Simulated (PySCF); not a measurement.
Species: C₈H₁₂NP.
Atom-mapped SMILES: `[CH3:1][c:2]1[cH:3][p:4][cH:5][cH:6][c:7]1[N:8]([CH3:9])[CH3:10]`

NICS = −σ at a ghost point: NICS(0) at the centroid of the ring atoms, NICS(1) 1 Å to either side along the normal of their mean plane, zz for the tensor component along that normal. Level: GIAO PBE0/pcSseg-1 (PySCF, non-relativistic, gas phase) on the GFN2-xTB geometry, one conformer.

Ring bond lengths (Å), with Mayer bond orders in brackets: C2–C3 1.380 (1.50), C3–P4 1.733 (1.31), P4–C5 1.731 (1.31), C5–C6 1.376 (1.48), C6–C7 1.396 (1.40), C7–C2 1.407 (1.30).

What do the NICS probes read (ppm)?

```csv
ring,type,NICS(0),"NICS(1), two faces","NICS(1)zz, two faces",rms pucker (Å),"centre to ring atoms, mean (Å)"
C2–C3–P4–C5–C6–C7,6-membered ring with P; formal bonds all aromatic,-7.6,-10.4 / -10.1,-24.9 / -24.2,0.01,1.49
```

What can be read from them?

- C2–C3–P4–C5–C6–C7: mean NICS(1)zz -24.5 ppm, shielded.

How equal are the bonds by HOMA? HOMA = 1 − mean of α(R − Ropt)² over the ring bonds, with Krygowski's 1993 parameters (CC: Ropt 1.388 Å, α 257.7 Å⁻²; CP: Ropt 1.698 Å, α 118.91 Å⁻²).

- C2–C3–P4–C5–C6–C7: HOMA 0.93; the largest term is that of C3–P4, α(R − Ropt)² = 0.14.

At the second NICS(1) probe listed for ring C2–C3–P4–C5–C6–C7, 1 Å off the ring, what do the in-plane components average?

The isotropic value is a third of the trace: (3 × -10.1 − (-24.2))/2 = -3.0 ppm.

Give the inner angles of the rings and the Hirshfeld charges of the ring atoms.

- C2–C3–P4–C5–C6–C7: C2 122.0° (+0.004 e), C3 127.6° (-0.115 e), P4 98.9° (+0.053 e), C5 125.4° (-0.114 e), C6 124.9° (-0.062 e), C7 121.0° (+0.052 e); sum 719.9° against 720° for a flat convex ring.

What are the shieldings of the ring atoms and their hydrogens in the same run (means over atoms taken as equivalent)?

| atoms | environment | σ isotropic (ppm) | principal values of the symmetric part, first atom (ppm) |
| --- | --- | --- | --- |
| C2 | substituted aromatic carbon | 43.0 | -50.9, 10.2, 169.8 |
| C3 | aromatic CH carbon | 20.2 | -137.5, 35.3, 162.8 |
| P4 | phosphorus bonded to 2 C | 126.9 | -114.5, -31.5, 526.6 |
| C5 | aromatic CH carbon | 23.9 | -140.6, 34.1, 178.1 |
| C6 | aromatic CH carbon | 57.0 | -46.0, 36.3, 180.5 |
| C7 | aromatic carbon bearing nitrogen | 28.2 | -49.2, -4.2, 138.0 |
| H on C3 | aromatic hydrogen | 22.67 | 19.2, 19.8, 29.0 |
| H on C5 | aromatic hydrogen | 22.76 | 20.3, 20.8, 27.2 |
| H on C6 | aromatic hydrogen | 24.08 | 18.5, 22.8, 30.9 |

On an Arm Neoverse N1 with one thread, shared host with 64 logical CPUs at a one-minute load of 52, this took 2.1 min (grids of density and orbitals included) and 1.1 GiB of memory at its peak. This is the whole shielding run at PBE0/pcSseg-1, SCF included.

Shape of the structure used: `[CH3:1][c:2]1[cH:3][p:4][cH:5][cH:6][c:7]1[N:8]([CH3:9])[CH3:10]`: C6–C7–N8–C9 -112°.
